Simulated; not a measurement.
No, configuration [Rn] 5f14 7s2. Method: Dirac Kohn-Sham, PBE, spin-unpolarised, spherical densities, finite nucleus; Fermi nuclear charge, rms radius 5.9 fm; computed with a radial shooting solver on a logarithmic mesh with Libxc functionals.

Spin-orbit splittings of the eigenvalues, e(l+1/2) - e(l-1/2), with zeta = 2 splitting/(2l+1) and mean radii in bohr:

shell  occ.  splitting (eV)  zeta (eV)  <r> j=l-1/2  <r> j=l+1/2
2p        6            6486       4324      0.03804      0.04974
3p        6            1534       1023       0.1169       0.1377
3d       10           290.0      116.0       0.1180       0.1240
4p        6           420.2      280.1       0.2666       0.3060
4d       10           73.70      29.48       0.2991       0.3103
4f       14           20.71      5.918       0.2921       0.2974
5p        6           110.6      73.72       0.5612       0.6438
5d       10           16.22      6.489       0.7007       0.7288
5f       14           2.331     0.6659        1.039        1.088
6p        6           16.46      10.97        1.349        1.655

The run behind this took 0.26 s of wall time on one thread (processor not recorded).
